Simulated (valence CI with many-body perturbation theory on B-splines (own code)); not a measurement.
Values are calculated unless marked as measured or tabulated.
A CI+MBPT run for Th XVIII

The program does CI of the valence electrons with many-body perturbation theory for a frozen closed Dirac-Fock core.

Command, and the settings that its task file holds:

```sh
python run_cv.py task.json out
```

```
atom Th  Z=90  mass_number=232  rms_radius_fm=5.7848
core [Xe] 4f14
valence 5d6
avg = 1
basis = S
breit = 1
cap = 10000
capref = 1200
cscale = 1
de = 0.0
dress = 0
eps = 2e-08
h = 0.27
hh = 1
l2 = 3
lcore = 6
maxit = 60
n2 = 5
natural = 1
nlev = 21
nno = [3, 3, 3, 3, 1]
nroot = 26
nsp = [3, 3, 2, 2, 0]
pt2 = 1
qed = 1
rpa = 1
s1 = 1
s2 = 1
s3 = 1
screen = 1
tol = 2e-05
```

What became of the run, and why?

It gave no result: the electrons of core and valence do not add up to the charge. The program said: "core and valence hold 74 electrons, the ion has 73".
